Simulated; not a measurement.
Calculated with an electronic-structure code (gas phase, PBE0-D4/def2-TZVP geometries, no zero-point term in ΔE). CCSD(T)/CBS is the MP2 limit (def2-TZVPP, def2-QZVPP) plus CCSD(T) − MP2 in def2-TZVPP, frozen cores. Functionals use def2-TZVPP. B3LYP here is the variant with VWN-RPA as its local correlation; programs differ in this. One conformer a species, not always the lowest.

`FC1([SiH3])O[SiH2]1` → `O=C[SiH2][SiH2]F`  (isomerisation)

```json
{"level": "PBE-D4", "ΔE (kJ/mol)": "-155.2", "difference from CCSD(T)/CBS": "15.2"}
{"level": "r2SCAN-D4", "ΔE (kJ/mol)": "-155.3", "difference from CCSD(T)/CBS": "15.1"}
{"level": "PBE0-D4", "ΔE (kJ/mol)": "-160.4", "difference from CCSD(T)/CBS": "10.0"}
{"level": "B3LYP-D4", "ΔE (kJ/mol)": "-171.5", "difference from CCSD(T)/CBS": "-1.1"}
{"level": "ωB97X-V", "ΔE (kJ/mol)": "-162.5", "difference from CCSD(T)/CBS": "7.9"}
{"level": "ωB97M-V", "ΔE (kJ/mol)": "-158.2", "difference from CCSD(T)/CBS": "12.2"}
{"level": "B2PLYP", "ΔE (kJ/mol)": "-172.3", "difference from CCSD(T)/CBS": "-1.9"}
{"level": "PBE", "ΔE (kJ/mol)": "-156.3", "difference from CCSD(T)/CBS": "14.1"}
{"level": "r2SCAN", "ΔE (kJ/mol)": "-155.5", "difference from CCSD(T)/CBS": "14.9"}
{"level": "PBE0", "ΔE (kJ/mol)": "-161.2", "difference from CCSD(T)/CBS": "9.2"}
{"level": "B3LYP", "ΔE (kJ/mol)": "-173.5", "difference from CCSD(T)/CBS": "-3.1"}
{"level": "HF/def2-TZVPP", "ΔE (kJ/mol)": "-204.6", "difference from CCSD(T)/CBS": "-34.2"}
{"level": "MP2/def2-TZVPP", "ΔE (kJ/mol)": "-165.8", "difference from CCSD(T)/CBS": "4.6"}
{"level": "SCS-MP2/def2-TZVPP", "ΔE (kJ/mol)": "-173.5", "difference from CCSD(T)/CBS": "-3.1"}
{"level": "CCSD/def2-TZVPP", "ΔE (kJ/mol)": "-176.7", "difference from CCSD(T)/CBS": "-6.3"}
{"level": "CCSD(T)/def2-TZVPP", "ΔE (kJ/mol)": "-171.8", "difference from CCSD(T)/CBS": "-1.4"}
{"level": "HF/def2-QZVPP", "ΔE (kJ/mol)": "-204.8", "difference from CCSD(T)/CBS": "-34.4"}
{"level": "MP2/def2-QZVPP", "ΔE (kJ/mol)": "-165.0", "difference from CCSD(T)/CBS": "5.4"}
{"level": "SCS-MP2/def2-QZVPP", "ΔE (kJ/mol)": "-173.3", "difference from CCSD(T)/CBS": "-2.9"}
{"level": "HF/CBS(def2)", "ΔE (kJ/mol)": "-204.9", "difference from CCSD(T)/CBS": "-34.5"}
{"level": "MP2/CBS(def2)", "ΔE (kJ/mol)": "-164.4", "difference from CCSD(T)/CBS": "6.0"}
{"level": "CCSD/CBS(def2)", "ΔE (kJ/mol)": "-175.3", "difference from CCSD(T)/CBS": "-4.9"}
{"level": "CCSD(T)/CBS", "ΔE (kJ/mol)": "-170.4", "difference from CCSD(T)/CBS": "0"}
```

Largest T1 diagnostic among the species: 0.015.

In def2-TZVPP, CCSD(T) changes the Hartree–Fock value by +32.9 kJ/mol (the triples alone add +4.9 kJ/mol) and MP2 changes it by +38.9 kJ/mol. From PBE to PBE0 (25 % exact exchange), in def2-TZVPP and without D4, ΔE moves by −4.9 kJ/mol.

CCSD(T)/CBS has its own doubt, a few kJ/mol and more with outer-core shells, so smaller differences from it don't rank the levels.

Wall times of runs on species here (10 atoms): PBE0-D4/def2-TZVPP single point (2 runs), 2.8 to 4 s each; r2SCAN-D4/def2-TZVPP single point (2 runs), 4.6 to 7 s each; B3LYP-D4/def2-TZVPP single point (2 runs), 4.5 to 8 s each; wB97M-V/def2-TZVPP single point (2 runs), 11 to 17 s each; MP2/def2-QZVPP single point (2 runs), 22 to 33 s each; CCSD(T)/def2-TZVPP single point (2 runs), 2.3 to 2.9 min each. They ran on 4 threads of Arm Neoverse V1. The hosts were shared with other jobs. The program was a development build.
